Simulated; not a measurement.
Consider the formal exchange of groups at a B–O bond: `BOC(=N)Cl` + `BCBF` → `BCB(B)F` + `N=C(O)Cl`.

Gas-phase electronic energies from the program, PBE0-D4/def2-TZVP geometries. CBS: MP2 limit from def2 TZ/QZ plus the TZ coupled-cluster correction, frozen cores. Functionals use def2-TZVPP. One conformer a species, not always the lowest.

`BOC(=N)Cl`:

Cartesian coordinates in Å:
```
B -0.965 -0.579 0.776
O 0.067 0.307 0.784
C 0.711 0.705 -0.346
N 1.097 0.017 -1.310
Cl 1.016 2.396 -0.285
H -1.402 -0.878 1.842
H -1.376 -1.004 -0.264
H 0.851 -0.964 -1.197
```

`BCBF`:

Cartesian coordinates in Å:
```
B 1.030 0.425 0.699
C 0.205 -0.571 -0.154
B -1.166 0.074 -0.519
F -2.283 -0.404 0.009
H 1.390 1.464 0.225
H 1.300 0.190 1.840
H 0.715 -0.625 -1.129
H 0.085 -1.560 0.290
H -1.277 1.009 -1.262
```

`BCB(B)F`:

```xyz
11

B     1.598    0.395   -0.721
C     0.202    0.913   -0.299
B    -0.780   -0.324   -0.232
B    -1.249   -1.006    1.228
F    -1.231   -0.809   -1.392
H     2.424    0.126    0.104
H     1.853    0.208   -1.874
H    -0.227    1.560   -1.074
H     0.219    1.416    0.671
H    -0.590   -1.851    1.767
H    -2.218   -0.628    1.823
```

`N=C(O)Cl`:

```xyz
6

N     0.326   -0.292   -0.994
C    -0.015    0.156    0.123
O    -0.551   -0.590    1.084
Cl    0.126    1.800    0.664
H     0.718    0.414   -1.604
H    -0.604   -1.488    0.728
```

```
    species  PBE-D4 energy (Eh)
`BOC(=N)Cl`          -654.62173
     `BCBF`          -190.52166
  `BCB(B)F`          -215.89945
 `N=C(O)Cl`          -629.20038
```

Work out ΔE.

ΔE = (-215.89945) + (-629.20038) − (-654.62173) − (-190.52166) = 0.04356 Eh = +1.19 eV. CCSD(T)/CBS gives +1.32 eV.

Largest T1 diagnostic among the species: 0.014.

At CCSD(T), def2-SVP lies +0.14 eV from the extrapolated value and def2-TZVPP +0.02 eV. Leaving LDA and LC-ωPBE aside and taking each functional with its dispersion term where it has one, the values, not all of them listed here, spread over 0.18 eV, from revPBE-D4 to CAM-B3LYP-D4. LDA lies +0.08 eV from PBE without D4. From BLYP to BHLYP (50 % exact exchange), in def2-TZVPP and without D4, ΔE moves by +0.06 eV.

Wall-clock times of runs on species here (6 to 11 atoms): revPBE-D4/def2-TZVPP single point (4 runs), 1.8 to 4.2 s each; PBE-D4/def2-TZVPP single point (4 runs), 1.8 to 5.5 s each; CAM-B3LYP-D4/def2-TZVPP single point (4 runs), 2.3 to 7 s each; CCSD(T)/def2-SVP single point (4 runs), 1.4 to 7.5 s each; PBE0-D4/def2-TZVP relaxation (4 runs), 19 to 91 s each; PBE0-D4/def2-TZVP vibrational analysis (4 runs), 58 s to 3.9 min each. They ran on 2 threads of various Arm Neoverse processors. The hosts were shared, and the program was a development build.
